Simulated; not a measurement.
Exchange energies: the exact (Fock) value of the Kohn-Sham orbitals and density-functional approximations, in hartree. Species: Kr3+ [Ar] 3d10 4s2 4p3; Ar14+ [He] 2s2. Method: non-relativistic Kohn-Sham, LDA (Slater exchange, Perdew-Wang correlation), spin-polarised, spherical densities, point nucleus; computed with a radial shooting solver on a logarithmic mesh with Libxc functionals. Every spin shell is full or empty, so the densities are truly spherical. Functionals are evaluated on that one density, not self-consistently.

| functional | Kr3+ | Ar14+ |
|---|---|---|
| exact | -92.6819 | -14.1124 |
| LDA | -87.560 | -12.353 |
| B88 | -92.775 | -14.099 |
| PBE | -92.329 | -13.986 |
| PBEsol | -90.368 | -13.389 |
| PW91 | -92.730 | -14.031 |
| B86b | -92.772 | -14.106 |
| TPSS | -92.611 | -14.192 |
| revTPSS | -91.960 | -14.159 |
| SCAN | -92.929 | -14.051 |
| MS2 | -92.304 | -14.190 |
| MVS | -92.732 | -14.005 |

Time and hardware: of two timed runs behind this, the shorter needed 0.11 s of wall time and the longer 0.25 s, on one thread (processor not recorded).
